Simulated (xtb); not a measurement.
Someone meant to run GFN2-xTB run with xtb on BrGe, charge +1, singlet, geometry from GFN2-xTB (a state made from the parent by changing its charge).

The xtb input:
```
$ xtb mol.xyz --gfn 2 --chrg 1 --uhf 0 --json

# file mol.xyz
1

Ge   -0.00000000   -0.00000000   -1.16424667
Br    0.00000000    0.00000000    1.06445410
```

Output, abridged:

```
   ID    Z sym.   atoms
    1   32 Ge     1

           -------------------------------------------------
          |                Calculation Setup                |
           -------------------------------------------------

           -------------------------------------------------
          |                 G F N 2 - x T B                 |
           -------------------------------------------------

          ...................................................
          :                      SETUP                      :
          :.................................................:
          :  # basis functions                  10          :
          :  # atomic orbitals                   9          :
          :  # shells                            3          :
          :  # electrons                         3          :
          :  max. iterations                   250          :
          :  Hamiltonian                  GFN2-xTB          :
          :  restarted?                      false          :
          :  GBSA solvation                  false          :
          :  PC potential                    false          :
          :  electronic temp.          300.0000000     K    :
          :  accuracy                    1.0000000          :
          :  -> integral cutoff          0.2500000E+02      :
          :  -> integral neglect         0.1000000E-07      :
          :  -> SCF convergence          0.1000000E-05 Eh   :
          :  -> wf. convergence          0.1000000E-03 e    :
          :  Broyden damping             0.4000000          :
          :  net charge                          1          :
          :  unpaired electrons                  0          :
          ...................................................

 iter      E             dE          RMSdq      gap      omega  full diag
   1     -1.3380776 -0.133808E+01  0.124E+01    0.00       0.0  T
   2     -1.3380776 -0.444089E-15  0.990E+00    0.00       0.0  T
   3     -1.3380776 -0.666134E-15  0.762E+00    0.00       0.0  T
   4     -1.3380776 -0.206501E-13  0.561E+00    0.00       0.0  T
   5     -1.3380776  0.222045E-13  0.390E+00    0.00       0.0  T
   6     -1.3380776  0.222045E-13  0.254E+00    0.00       0.0  T
   7     -1.3380776  0.000000E+00  0.203E+00    0.00       0.0  T
   8     -1.3380776 -0.224265E-13  0.162E+00    0.00       0.0  T
   9     -1.3380776 -0.224265E-13  0.130E+00    0.00       0.0  T
[...]
         :: total energy              -1.338077623548 Eh    ::
[...]

         #    Occupation            Energy/Eh            Energy/eV
      -------------------------------------------------------------
         1        2.0000           -1.1728868             -31.9159
         2        0.3333           -0.7145126             -19.4429 (HOMO)
         3        0.3333           -0.7145126             -19.4429 (LUMO)
         4        0.3333           -0.7145126             -19.4429
         5                         -0.5493104             -14.9475
         6                         -0.5493104             -14.9475
         7                         -0.5493104             -14.9475
         8                         -0.5493104             -14.9475
         9                         -0.5493104             -14.9475
      -------------------------------------------------------------
                  HL-Gap            0.0000000 Eh            0.0000 eV
             Fermi-level           -0.8294354 Eh          -22.5701 eV

     #   Z          covCN         q      C6AA      α(0)
     1  32 Ge       0.000     1.000   324.491    39.091

 Mol. C6AA /au·bohr⁶  :        324.490515
 Mol. C8AA /au·bohr⁸  :      29886.432461
 Mol. α(0) /au        :         39.090756

Wiberg/Mayer (AO) data.
largest (>0.10) Wiberg bond orders for each atom

 ---------------------------------------------------------------------------
     #   Z sym  total        # sym  WBO       # sym  WBO       # sym  WBO
 ---------------------------------------------------------------------------
     1  32 Ge   0.000
 ---------------------------------------------------------------------------

molecular dipole:
                 x           y           z       tot (Debye)
 q only:        0.000       0.000      -2.200
   full:        0.000       0.000      -2.200       5.592
molecular quadrupole (traceless):
                xx          xy          yy          xz          yz          zz
 q only:       -2.420       0.000      -2.420       0.000       0.000       4.840
  q+dip:       -2.420       0.000      -2.420      -0.000      -0.000       4.840
   full:       -2.420      -0.000      -2.420       0.000       0.000       4.840

           -------------------------------------------------
          | TOTAL ENERGY               -1.338077623548 Eh   |
          | GRADIENT NORM               0.000000000000 Eh/α |
          | HOMO-LUMO GAP               0.000000000000 eV   |
           -------------------------------------------------

normal termination of xtb
```

What went wrong, and how is it mended?

The first line of the XYZ file counts one atom too few. The run ends without an error, but with the wrong result: -1.33808 Eh against -5.59472 Eh for the correct input (4.26 Eh). Signs: gap 0.00 eV in place of 3.59 eV. Mend: give the true count.
```diff
 # file mol.xyz
-1
+2
```
